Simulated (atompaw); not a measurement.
## lead: PAW (atompaw) pseudisation with PBEsol, scalar-relativistic reference atom.

| Item | Value |
| --- | --- |
| Element | Pb (Z = 82) |
| Generator | atompaw 4.2.0.5 |
| Type | PAW |
| Functional | PBEsol |
| Relativity | scalar-relativistic |
| Frozen core | [Xe] 4f14 |
| Valence charge | 14 |
| Reference configuration | 5d10 6s2 6p1.5 (charge +0.5) |
| Partial waves | 6s (bound): rc 2.05 bohr; 6s channel at -0.65 Ry: rc 2.05 bohr; 6p (bound): rc 2.95 bohr; 6p channel at 2.75 Ry: rc 2.95 bohr; 5d (bound): rc 2.95 bohr; 5d channel at -1.05 Ry: rc 1.55 bohr |
| Local potential | bessel scheme, radius 2.80 bohr |
| Core correction | smooth core density matched at 2.45 bohr |
| Augmentation charge | besselshape compensation charge, radius 2.20 bohr; PAW radius 2.95 bohr; waves and projectors: modrrkj vanderbiltortho |

(1) Is a potential produced?

## Answers

(1) No. atompaw 4.2.0.5 stopped with "atompaw: The overlap operator has at least one negative eigenvalue!": the overlap operator built from these waves and projectors is not positive definite.

The atompaw run behind this lasted 10 s of wall time on one thread (processor not recorded).
